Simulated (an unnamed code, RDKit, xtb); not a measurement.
System: B₂H₄, charge 0, multiplicity 1. SMILES: BB

Atoms: B1, B2, H3, H4, H5, H6. Bonds: B1-B2, B1-H3, B1-H4, B2-H5, B2-H6.

Optimised bond lengths (Å) and angles (degrees) at several levels: GFN-FF with xtb; UFF with RDKit; HF/def2-TZVP with the unnamed code. All start from the twisted D2d structure, with the two BH₂ planes perpendicular. GFN-FF and HF keep it; UFF relaxes to the planar D2h form, so its column describes that conformation.

| coordinate | GFN-FF | UFF | HF/def2-TZVP |
|---|---|---|---|
| B1-B2 | ? | 1.656 | 1.672 |
| B1-H3 | ? | 1.181 | 1.194 |
| B2-B1-H3 | 121.7 | 120.0 | 121.7 |
| H3-B1-H4 | 116.6 | 120.0 | 116.6 |

Question: Some entries are withheld; supply them.

Answer: 
- B1-B2, GFN-FF: 1.609
- B1-H3, GFN-FF: 1.163
